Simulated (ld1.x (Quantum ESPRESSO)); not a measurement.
**curium, PAW: configuration errors across variants**

ld1.x (Quantum ESPRESSO) 7.5 input, shortened:

```
&input
   title='Cm', zed=96., rel=1, dft='REVPBE', iswitch=3,
   config='[Rn] 5f7 6d1 7s2 7p0'
 /
 &inputp
   pseudotype=3, lpaw=.true., tm=.true., lloc=-1, rcloc=3.10,
   nlcc=.true., new_core_ps=.true., rcore=1.10,
   which_augfun='PSQ', rmatch_augfun_nc=.true.
 /
8
7S  1  0   2.00   0.00  3.20  3.50  0.0
7S  1  0   0.00   0.35  3.20  3.50  0.0
6P  2  1   6.00   0.00  2.40  2.95  0.0
7P  3  1   0.00   0.00  2.40  2.95  0.0
6D  3  2   1.00   0.00  2.70  2.95  0.0
6D  3  2   0.00   2.40  2.70  2.95  0.0
5F  4  3   7.00   0.00  0.95  1.15  0.0
5F  4  3   0.00   2.95  0.95  1.15  0.0
 &test
   configts(1)='5f7 6p6 6d1 7s2 7p0'
 /
```

All-electron excitation energies from the reference (eV): (1) 5f7 6p6 6d1 7s1 7p0 7.054; (2) 5f7 6p6 6d1 7s0 7p0 19.739; (3) 5f7 6p6 6d0 7s0 7p0 38.374.

Errors AE − PS in meV (a dash: test not solved or not reliable):

| change | (1) | (2) | (3) | bound ghosts |
| --- | --- | --- | --- | --- |
| base | -3.7 | -9.8 | -24 | none |
| waves 6d (bound): rcut 1.82, rcutus 1.92 bohr; 6d channel at 2.4 Ry: rcut 1.82, rcutus 1.92 bohr | -4.1 | -12 | -26 | none |
| waves 6d (bound): rcut 2.46, rcutus 2.60 bohr; 6d channel at 2.4 Ry: rcut 2.46, rcutus 2.60 bohr | -4.2 | -12 | -25 | none |
| waves 6d (bound): rcut 2.70, rcutus 3.52 bohr; 6d channel at 2.4 Ry: rcut 2.70, rcutus 3.52 bohr | -3.3 | -8.1 | -22 | none |
| waves 6d (bound): rcut 2.70, rcutus 3.80 bohr; 6d channel at 2.4 Ry: rcut 2.70, rcutus 3.80 bohr | -3.6 | -9.4 | -22 | none |
| waves 6d (bound): rcut 2.70, rcutus 4.30 bohr; 6d channel at 2.4 Ry: rcut 2.70, rcutus 4.30 bohr | -6.0 | -18 | -22 | none |

(1) Give the same row for: waves 6d (bound): rcut 2.70, rcutus 3.04 bohr; 6d channel at 2.4 Ry: rcut 2.70, rcutus 3.04 bohr.

Answers

(1) -4.4, -13, -24; bound ghosts: none.

Run times: 7 timed runs behind this needed 2.4 to 3.5 s of wall time each (median 2.5 s), on one thread (processor not recorded).
